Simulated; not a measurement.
Program: an electronic-structure code. Geometries: PBE0-D4/def2-TZVP. ΔE: electronic, gas phase. CCSD(T)/CBS adds triple-zeta CCSD(T) − MP2 to the extrapolated MP2 energy (def2 sets, frozen cores). This one scheme is used for every species. DFT in def2-TZVPP. B3LYP here is the variant with VWN-RPA as its local correlation; programs differ in this. HSE06 is defined as in plane-wave codes. Each species was taken in one conformer, which may not be the lowest.

Reaction (ligand exchange at a B–C bond): `OBC#CO` + `OCF` → `OBOCF` + `C#CO`

`OBC#CO`:

```xyz
8

O    -1.525    0.867    1.451
B    -1.166   -0.261    0.789
C     0.032   -0.313   -0.133
C     0.984   -0.388   -0.877
O     1.980   -0.552   -1.685
H    -0.940    1.607    1.267
H    -1.849   -1.226    0.968
H     2.483    0.266   -1.781
```

`OCF`:

```xyz
6

O     0.534    0.219   -0.915
C    -0.321   -0.032    0.125
F    -0.033    0.774    1.210
H     1.410   -0.109   -0.693
H    -0.262   -1.065    0.487
H    -1.328    0.213   -0.214
```

`OBOCF`:

```xyz
9

O    -0.971    2.060   -0.237
B    -0.170    1.052    0.163
O    -0.448   -0.227   -0.244
C     0.406   -1.264    0.069
F     1.313   -1.430   -0.943
H    -1.677    1.766   -0.821
H     0.757    1.287    0.881
H    -0.178   -2.183    0.146
H     0.968   -1.061    0.986
```

`C#CO`:

Cartesian coordinates in Å:
```
C 0.868 -0.667 -0.198
C 0.041 0.162 0.053
O -0.800 1.111 0.343
H 1.597 -1.407 -0.422
H -1.706 0.802 0.223
```

```tsv
level	ΔE (kcal/mol)
HSE06-D4	-14.4
B3LYP	-15.5
MP2/def2-TZVPP	-16.4
HF/CBS(def2)	-19.0
```

Q: What does CCSD(T)/CBS give? (Estimate.)

A: Computed: -16.5 kcal/mol. The listed levels differ from it by 2.1, 1.0, 0.1, -2.5 kcal/mol.

Largest T1 diagnostic among the species: 0.015.

From BLYP to BHLYP (50 % exact exchange), in def2-TZVPP and without D4, ΔE moves by −3.1 kcal/mol. Leaving LDA and LC-ωPBE aside and taking each functional with its dispersion term where it has one, the values, not all of them listed here, spread over 4.8 kcal/mol, from CAM-B3LYP-D4 to revPBE-D4. LDA lies −2.2 kcal/mol from PBE without D4.

CCSD(T)/CBS has its own doubt, a few kJ/mol and more with outer-core shells, so smaller differences from it don't rank the levels.

Wall times of runs on species here (5 to 9 atoms): HSE06-D4/def2-TZVPP single point, 1 s on 2 threads; PBE-D4/def2-TZVPP single point (4 runs), 0.5 to 2.5 s each on 2 to 4 threads; CAM-B3LYP-D4/def2-TZVPP single point (4 runs), 0.55 to 3.1 s each on 2 to 4 threads; B3LYP-D4/def2-TZVPP single point (4 runs), 0.65 to 3.7 s each on 2 to 4 threads; PBE0-D4/def2-TZVP relaxation (4 runs), 3.5 to 26 s each on 2 to 4 threads; PBE0-D4/def2-TZVP vibrational analysis (4 runs), 10 s to 1.8 min each on 2 to 4 threads. They ran on Arm Neoverse V1 or Arm Neoverse V2 (where recorded). Some hosts were shared with other jobs. The program was a development build.
